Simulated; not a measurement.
Starting geometry of a relaxation: [PbH3]+, start shape: T-shaped.

```xyz
4

Pb    -0.4305     0.0000     0.0000
H     -0.4305     0.0000     1.7218
H     -0.4305     0.0000    -1.7218
H      1.2914     0.0000     0.0000
```
Charge +1, spin multiplicity 1.

Task: What does the optimisation end at, by frozen-core CCSD(T)/def2-TZVP with def2 ECPs, restricted?

Result: After 6 energy evaluations the energy has fallen by 94.0 kJ/mol and the intended bonds are there, in a shape that is trigonal planar. The end point (D3h): minimum.

Final distances Pb1–H2 1.734 Å, Pb1–H3 1.734 Å, Pb1–H4 1.734 Å; angles at Pb1 120, 120, 120°.

Frozen orbitals beyond the core potentials: 4. Spin–orbit coupling is left out, which matters for heavy atoms. Bonds are judged by distance (1.2 times the sum of covalent radii, 1.32 for bridging hydrogen, 1.5 where pieces are held stiffly; atoms across a flat four-ring of two O, N, S or halogen bridges, and doubly bridged s-block atoms, are not joined).
